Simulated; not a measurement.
Reaction (ligand exchange at a Ge–Se bond): `[CH3][GeH2][Se]C` + `C#CO` → `C#C[O][GeH2][CH3]` + `C[SeH]`

Calculated with an electronic-structure code (gas phase, PBE0-D4/def2-TZVP geometries, no zero-point term in ΔE). CBS: MP2 limit from def2 TZ/QZ plus the TZ coupled-cluster correction, frozen cores. This one scheme is used for every species. For Ge, Se outer-core shells are correlated without core-valence functions, which leaves a few kJ/mol of doubt a bond. Scalar relativity is left out up to krypton. Each species was taken in one conformer, which may not be the lowest.

| species | MP2/def2-TZVPP energy (Eh) |
| --- | --- |
| `[CH3][GeH2][Se]C` | -4556.55946 |
| `C#CO` | -152.27349 |
| `C#C[O][GeH2][CH3]` | -2268.31791 |
| `C[SeH]` | -2440.51199 |

Problem. Work out ΔE.

Solution. ΔE = (-2268.31791) + (-2440.51199) − (-4556.55946) − (-152.27349) = 0.00305 Eh = +8.0 kJ/mol. CCSD(T)/CBS gives +10.6 kJ/mol.

Largest T1 diagnostic among the species: 0.013.

In def2-TZVPP, CCSD(T) changes the Hartree–Fock value by +8.5 kJ/mol (the triples alone add +0.6 kJ/mol) and MP2 changes it by +10.6 kJ/mol. The D4 term adds +3.4 kJ/mol with B3LYP and +1.9 kJ/mol with PBE0; it sums over pairs of atoms, weighted by their polarisabilities, and B3LYP, whose exchange is more repulsive, gets the larger term.

B3LYP here is the variant with VWN-RPA as its local correlation; programs differ in this.

Wall times of runs on species here (5 to 12 atoms): PBE0-D4/def2-TZVPP single point (4 runs), 0.45 to 8.5 s each; PBE0-D4/def2-TZVP vibrational analysis (3 runs), 10 s to 7.1 min each. They ran on 2 to 4 threads of Arm Neoverse V2 (where recorded). Some hosts were shared, so the times are rough. The program was a development build.
